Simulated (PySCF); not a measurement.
Level of theory: TPSSh-D3(BJ)/def2-TZVP // PBE0-D3(BJ)/def2-TZVP (PySCF). All species are isolated molecules in the gas phase. Excitations are Tamm–Dancoff values on a coarser integration grid. The basis has no diffuse functions, so Rydberg states are missing or too high.

Reference species (SMILES): `CB(C)[SiH3]` (neutral, multiplicity 1).

| Quantity | Value |
|---|---|
| S1–T1 gap (TDA) | 0.94 eV |
| S1 oscillator strength | 0.008 |
| brightest of the four lowest singlets (TDA) | 6.88 eV |

Changed species: `CB(C)C` (0 of 3 CH3 replaced by SiH3; the reference has 1 of 3 CH3 replaced by SiH3).

Task: What does the change do to the S1–T1 gap (TDA), S1 oscillator strength and brightest of the four lowest singlets (TDA)?

Result: the S1–T1 gap (TDA) falls by 0.35 eV, to 0.59 eV; the S1 oscillator strength is nearly the same; the brightest of the four lowest singlets (TDA) goes up by 1.04 eV, to 7.92 eV.
